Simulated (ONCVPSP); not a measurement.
## Plane-wave convergence, ONCV potential for neodymium

ONCVPSP 4.0.1 input, shortened (lines: element, Z, core and valence counts, functional; n l f; lmax; l rc ep ncon nbas qcut; lloc lpopt rc5 dvloc0; l nproj debl; icmod fcfact rcfact), PBEsol, scalar-relativistic:

```
  Nd 60.00    9    4  -116133      upf
    1    0    2.00
    2    0    2.00
    2    1    6.00
    3    0    2.00
    3    1    6.00
    3    2   10.00
    4    0    2.00
    4    1    6.00
    4    2   10.00
    4    3    4.00
    5    0    2.00
    5    1    6.00
    6    0    2.00
    3
    0    2.25    0.00    5    9    4.60
    1    2.30    0.00    5    9    5.90
    2    2.45    0.17    4    8    4.20
    3    1.65    0.00    4    9   10.60
    4    5    1.15    4.00
    0    2    2.10
    1    3    3.20
    2    2    1.60
    3    2    3.80
    0    0.00    0.00
```

In the d channel the program set the typed energies aside and used 0.050, 1.650 Ha.

Task: For each optimised wave give the share of its norm inside rc, the residual kinetic energy above qcut (Ha) and the cutoffs (Ha) for errors of 10, 1, 0.1 and 0.01 mHa per electron.

Result:

```tsv
wave	norm inside rc	residual KE	10 mHa	1 mHa	0.1 mHa	0.01 mHa
5s	0.931	4.0e-04	7.0	9.6	31.0	45.3
6s	0.050	1.3e-04	4.6	8.4	11.4	28.8
5p	0.841	1.1e-05	6.8	12.1	14.9	17.8
p projector 2	0.131	6.9e-05	8.6	13.8	17.0	38.6
p projector 3	0.107	1.2e-03	13.4	17.9	61.1	78.7
d projector 1	0.061	4.8e-06	3.1	5.1	6.8	8.5
d projector 2	0.146	3.6e-04	6.1	8.1	9.8	15.7
4f	0.832	6.7e-05	40.8	46.6	53.6	not reached
f projector 2	0.130	1.0e-04	43.9	50.6	58.0	149.1
```

The occupied waves need 47 Ha and 54 Ha for 1 and 0.1 mHa. Note: ghosts flagged at negative energy: s at -13.2 eV; GHOST(+) flagged for p at 281.5 eV. A true bound ghost makes a file unfit for plane-wave use. Tests left out (the all-electron energies of this program are off by 10 to 40 meV for near-neutral 4f atoms).

Time and hardware: the ONCVPSP run behind this took 5.3 s of wall time on one thread (processor not recorded).
